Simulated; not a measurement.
The numbers below are computed, except where a source is named.
No4+, configuration [Hg] 5f12.5 6p5.5 (fractional occupations, a model configuration).

Code: a radial shooting solver on a logarithmic mesh with Libxc functionals. Model: non-relativistic Kohn-Sham, B86b exchange with PBE correlation, spin-polarised, spherical densities, point nucleus; open shells are filled with parallel spins first (spin-orbit coupling, left out, can overturn this in heavy ions); relativity is left out, which matters for an element this heavy.

Energy parts (hartree):
part                       energy
total                 -32792.1771
kinetic                32786.3098
electron-nucleus      -77671.6677
Hartree                12609.8539
exchange-correlation    -516.6730

Orbitals (lengths in bohr, moments of r in powers of bohr; r(max) is where P^2 peaks):
orbital,occ.,eigenvalue (hartree),r(max)
1s up,1,-4575.812,0.009840
1s down,1,-4575.812,0.009840
2s up,1,-811.5245,0.05309
2s down,1,-811.5230,0.05309
2p up,3,-787.9626,0.04103
2p down,3,-787.9614,0.04103
3s up,1,-212.4866,0.1425
3s down,1,-212.4734,0.1425
3p up,3,-200.6901,0.1333
3p down,3,-200.6778,0.1333
3d up,5,-178.6451,0.1034
3d down,5,-178.6359,0.1034
4s up,1,-57.48915,0.3067
4s down,1,-57.48372,0.3067
4p up,3,-51.83925,0.3025
4p down,3,-51.83344,0.3025
4d up,5,-41.25024,0.2887
4d down,5,-41.24342,0.2887
4f up,7,-26.41756,0.2400
4f down,7,-26.40717,0.2401
5s up,1,-13.82343,0.6137
5s down,1,-13.78472,0.6136
5p up,3,-11.48854,0.6272
5p down,3,-11.44899,0.6271
5d up,5,-7.32124,0.6590
5d down,5,-7.28008,0.6587
5f up,7,-2.31107,0.7492
5f down,5.5,-2.26897,0.7487
6s up,1,-3.05308,1.302
6s down,1,-3.01874,1.304
6p up,3,-2.37494,1.410
6p down,2.5,-2.34435,1.413
6d up,0,-1.36412,1.754
6d down,0,-1.34363,1.765
7s up,0,-1.09641,2.885
7s down,0,-1.08803,2.898

The highest occupied level is 5f down at -61.742 eV. The density falls to 0.001 e/bohr^3 at r = 3.19 bohr. The spin density at the nucleus is -0.307 e/bohr^3 (1s -0.071, 2s -0.146, 3s -0.284, 4s -0.064, 5s -0.746, 6s 1.004). The electron density at the nucleus is 7.687e+05 e/bohr^3. Spin moment in Bohr magnetons: 2.

The calculation behind this took 0.27 s of wall time on one thread of Arm Neoverse V2. The host was shared with other jobs, which can slow a run.
